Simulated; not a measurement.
Consider the redistribution: `B[C]1([AlH2])CC1` + `B/C=C/O` → `B/C=C/B` + `O[C]1([AlH2])CC1`.

Program: an electronic-structure code. Geometries: PBE0-D4/def2-TZVP. ΔE: electronic, gas phase. CCSD(T)/CBS is the MP2 limit (def2-TZVPP, def2-QZVPP) plus CCSD(T) − MP2 in def2-TZVPP, frozen cores. This one scheme is used for every species. Double bonds are as drawn, so ΔE can hold a change between cis and trans. Functionals use def2-TZVPP. B3LYP here is the variant with VWN-RPA as its local correlation; programs differ in this. One conformer a species, not always the lowest.

Question: Is it downhill or uphill in electronic energy at CCSD(T)/CBS, and by how much? (Best estimate.)

Answer: Computed: Uphill: ΔE = +0.85 eV.

Question: What do these levels give: r2SCAN-D4, B3LYP-D4, ωB97X-V, r2SCAN, HF/def2-QZVPP, SCS-MP2/def2-QZVPP? (Best estimate.)

Answer: the program gave: r2SCAN-D4 1.01, B3LYP-D4 0.88, ωB97X-V 0.87, r2SCAN 1.01, HF/def2-QZVPP 0.75, SCS-MP2/def2-QZVPP 0.87 eV.

Largest T1 diagnostic among the species: 0.013.

In def2-TZVPP, CCSD(T) changes the Hartree–Fock value by +0.11 eV (the triples alone add +0.04 eV) and MP2 changes it by +0.21 eV.

Wall times of runs on species here (9 to 13 atoms): PBE0-D4/def2-TZVPP single point (4 runs), 1.8 to 3.2 s each on 2 to 4 threads; PBE0-D4/def2-TZVP vibrational analysis, 2 min on 2 threads. They ran on various AMD EPYC, Arm Neoverse and Intel Xeon processors. The hosts were shared with other jobs. The program was a development build.
